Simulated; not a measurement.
Species: C$_{4}$H$_{14}$GeO (charge 0, singlet). 
Geometry from a B3LYP-D3(BJ)/def2-TZVP optimisation:
SMILES: O.[CH3][Ge]([CH3])([CH3])[CH3]
```xyz
20

Ge    -0.3589    -0.0973    -0.3184
C     -0.8708    -1.1188     1.2813
C     -0.2639     1.8216     0.1309
C     -1.6942    -0.3497    -1.7469
C      1.3967    -0.7211    -0.9656
H     -1.8363    -0.7827     1.6618
H     -0.9421    -2.1828     1.0525
H     -0.1167    -0.9764     2.0555
H      0.1274     2.3992    -0.7079
H     -1.2564     2.2031     0.3745
H      0.3796     1.9738     0.9974
H     -2.6763    -0.0073    -1.4181
H     -1.7708    -1.4039    -2.0166
H     -1.4149     0.2133    -2.6385
H      1.3058    -1.7226    -1.3885
H      2.1154    -0.7682    -0.1472
H      1.7833    -0.0587    -1.7417
O      2.4136     0.5305     2.2083
H      2.5159     1.2168     2.8759
H      2.5541     0.9742     1.3650
```
Charge 0, spin multiplicity 1.

Wanted: atomisation energy (electronic, to ground-state atoms), in kcal/mol. Correlated levels leave the core frozen unless marked. Open shells are spin-unrestricted. No spin-orbit coupling. The frozen core is the preceding noble-gas configuration, with the filled d and f shells of earlier blocks. No relativistic terms. The coupled-cluster limit lacks core correlation, which all-electron functionals hold. CBS marks a two-point X^-3 extrapolation of the correlation energy; Hartree-Fock from the larger set. [CCSD(T)-MP2]/basis is that difference in the basis named.

```
level                             program  atomisation energy (kcal/mol)
-------------------------  --------------  -----------------------------
r2SCAN-D3(BJ)/def2-TZVPD  unnamed + dftd3                         1733.9
LC-wPBE-D3(BJ)/def2-TZVPD  unnamed + dftd3                         1731.9
LC-wPBE/def2-TZVPD                unnamed                         1722.3
B2GP-PLYP/def2-TZVPD              unnamed                         1704.1
```

Problem. Predict the RI-MP2/CBS(aug-cc-pVTZ,aug-cc-pVQZ)+[CCSD(T)-MP2]/aug-cc-pVTZ result.

Solution. 1737.9 kcal/mol
